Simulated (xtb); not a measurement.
C2H6Al2Cl4, charge +1, doublet, geometry from GFN2-xTB of the parent state (such geometries of metal compounds can be far from the true shape) (a state made from the parent by changing its charge; the spin is typed, not shown lowest).

The xtb input:
```
$ xtb mol.xyz --gfn 0 --chrg 1 --uhf 1 --json

# file mol.xyz
14

Al     1.28354974    -0.00405151    -0.04293520
Al    -1.28327650     0.00430630    -0.05042458
C      0.00687997     1.75758629    -0.39657645
H      0.87197614     2.30426671     0.01970951
H     -0.85705231     2.30989658     0.01466463
H      0.01070645     1.96950739    -1.47152813
Cl     1.90567531    -0.01135752     1.88696771
Cl     2.56716234    -0.00392659    -1.61095405
C     -0.00453054    -1.75539543    -0.40619720
H     -0.87203976    -2.30432603     0.00202799
H      0.85698869    -2.30995590     0.00707288
H     -0.00206167    -1.96144605    -1.48229355
Cl    -1.91668763     0.00108843     1.87581498
Cl    -2.55768920     0.01276038    -1.62590713
```

**Question.** Give the partial charges in atom order at the level GFN0-xTB (xtb).

**Answer.** Al1 0.33, Al2 0.33, C3 -0.39, H4 0.23, H5 0.23, H6 0.23, Cl7 -0.06, Cl8 -0.07, C9 -0.39, H10 0.23, H11 0.23, H12 0.23, Cl13 -0.06, Cl14 -0.07

**Question.** Give the total energy at the level GFN0-xTB.

**Answer.** -25.7277 Eh
